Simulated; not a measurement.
Values are calculated unless marked as measured or tabulated.
Species: neutral aluminium. Configuration: [Ne] 3s2 3p1 (the NIST ground configuration).

Code: a radial shooting solver on a logarithmic mesh with Libxc functionals. Model: non-relativistic Kohn-Sham, TASK exchange with Perdew-Wang LDA correlation, spin-polarised, spherical densities, point nucleus; open shells are filled with parallel spins first; meta-GGA in the generalised Kohn-Sham scheme.

Energy parts (Ry):
total: -484.57809
kinetic: 483.28237
electron-nucleus: -1156.35181
Hartree: 225.44273
exchange-correlation: -36.95137

Orbitals (lengths in bohr, moments of r in powers of bohr; r(90%) holds 90 % of the orbital's charge):
orbital  occ.  eigenvalue (Ry)   <1/r>     <r>  r(90%)     <r^4>
1s up       1        -111.7024   12.56  0.1208   0.216  0.001008
1s down     1        -111.6971   12.56  0.1208   0.216  0.001008
2s up       1         -8.29723   2.342  0.6259   0.989    0.4138
2s down     1         -8.29506   2.340  0.6261   0.989    0.4133
2p up       3         -5.36415   2.214  0.5998    1.01    0.4799
2p down     3         -5.35837   2.213  0.5996    1.01    0.4754
3s up       1         -0.64204  0.4955   2.664    4.08     115.6
3s down     1         -0.55109  0.4981   2.654    4.05     114.6
3p up       1         -0.23361  0.3978   3.265    5.04     285.5

The highest occupied level is 3p up at -3.178 eV. The density falls to 0.001 e/bohr^3 at r = 4.59 bohr. Spin moment in Bohr magnetons: 1.

Empty levels of this run are not shown, since the potential may be unsettled where no density lies.

Time and hardware: the run behind this took 0.19 s (wall time) on one thread (processor not recorded).
